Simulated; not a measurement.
One change: `O[SiH](F)I` becomes `C[SiH2][SiH](O)F`.

PBE0-D4/def2-TZVP geometries, multiplicity 1. Each molecule was computed in one conformer, which needn't be the lowest.

Elements past krypton have def2 core potentials.  Spin–orbit coupling is left out; it splits and shifts lone-pair levels of the heavy atoms by tenths of an eV.

| property | `O[SiH](F)I` |
| --- | --- |
| HOMO–LUMO gap (PBE/def2-TZVPP) / eV | 5.75 |
| HOMO energy (PBE0/def2-TZVPP) / eV | -8.03 |
| HOMO–LUMO gap (ωB97M-V/def2-TZVPP) / eV | 11.83 |
| HOMO–LUMO gap (B3LYP/def2-TZVPP) / eV | 7.30 |
| LUMO energy (B3LYP/def2-TZVPP) / eV | -0.47 |
| HOMO energy (PBE/def2-TZVPP) / eV | -6.85 |

Question: Give the same properties after the change, and the shifts. (Estimate.)

Answer: Computed: 
| property | `C[SiH2][SiH](O)F` | shift |
| --- | --- | --- |
| HOMO–LUMO gap (PBE/def2-TZVPP) / eV | 5.69 | -0.06 |
| HOMO energy (PBE0/def2-TZVPP) / eV | -7.97 | 0.06 |
| HOMO–LUMO gap (ωB97M-V/def2-TZVPP) / eV | 11.45 | -0.38 |
| HOMO–LUMO gap (B3LYP/def2-TZVPP) / eV | 7.34 | 0.04 |
| LUMO energy (B3LYP/def2-TZVPP) / eV | -0.45 | 0.02 |
| HOMO energy (PBE/def2-TZVPP) / eV | -6.74 | 0.11 |

The zero-point energy changes by 139.2 kJ/mol with +18 modes.

B3LYP here is the variant with VWN-RPA as its local correlation; programs differ in this.

Wall-clock times of runs on species here (6 to 12 atoms): PBE0-D4/def2-TZVPP single point (2 runs), 3 to 6 s each; PBE0-D4/def2-TZVP vibrational analysis (2 runs), 99 s to 4.6 min each. They ran on 2 to 4 threads of Arm Neoverse N1 or Arm Neoverse V1. The hosts were shared, so the times are rough. The program was a development build.
